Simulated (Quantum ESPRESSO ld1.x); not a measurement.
Fm8+, 92 electrons, occupied as [Rn] 5f6 (the NIST ground configuration). All-electron calculation, Dirac Kohn-Sham, PBEsol, spin-unpolarised, spherical densities, point nucleus; open shells are shared between the two j in proportion to 2j + 1. Program: ld1.x of Quantum ESPRESSO 7.5. Some entries of the table are withheld. Estimate them.

orbital     occ.  eigenvalue (eV)  <1/r> (bohr^-1)  r(max) (bohr)
1s1/2          2          -142657            144.9         0.0069
2s1/2          2         -27634.0            37.34          0.042
2p1/2          2         -26704.1            37.15            (1)
2p3/2          4         -20851.4            25.11            (2)
3s1/2          2         -7256.56            13.40          0.120
3p1/2          2         -6837.18            13.27          0.111
3p3/2          4         -5459.08            10.07          0.130
3d3/2          4              (3)            9.975          0.100
3d5/2          6              (4)            9.394          0.105
4s1/2          2         -2034.16            5.745          0.268
4p1/2          2         -1841.43            5.621          0.264
4p3/2          4         -1466.88            4.524          0.300
4d3/2          4         -1169.56            4.353          0.286
4d5/2          6         -1103.18            4.148          0.297
4f5/2          6         -711.523            3.911          0.247
4f7/2          8         -693.063            3.835          0.251
5s1/2          2         -570.405            2.617            (5)
5p1/2          2         -490.863            2.502          0.555
5p3/2          4         -392.237            2.088          0.625
5d3/2          4         -276.624            1.884            (6)
5d5/2          6         -261.638            1.805            (7)
6s1/2          2         -177.026            1.183           1.10
6p1/2          2              (8)            1.090           1.17
5f5/2    2.57143         -130.562            1.418          0.783
6p3/2          4              (9)           0.9330           1.33
5f7/2    3.42857         -127.867            1.390          0.795

Answer. 
(1) 2p1/2 r(max) (bohr): 0.030
(2) 2p3/2 r(max) (bohr): 0.040
(3) 3d3/2 eigenvalue (eV): -4823.88
(4) 3d5/2 eigenvalue (eV): -4559.64
(5) 5s1/2 r(max) (bohr): 0.542
(6) 5d3/2 r(max) (bohr): 0.661
(7) 5d5/2 r(max) (bohr): 0.683
(8) 6p1/2 eigenvalue (eV): -149.919
(9) 6p3/2 eigenvalue (eV): -128.126

Cost: the calculation behind this took 0.88 s of wall time on one thread (processor not recorded).
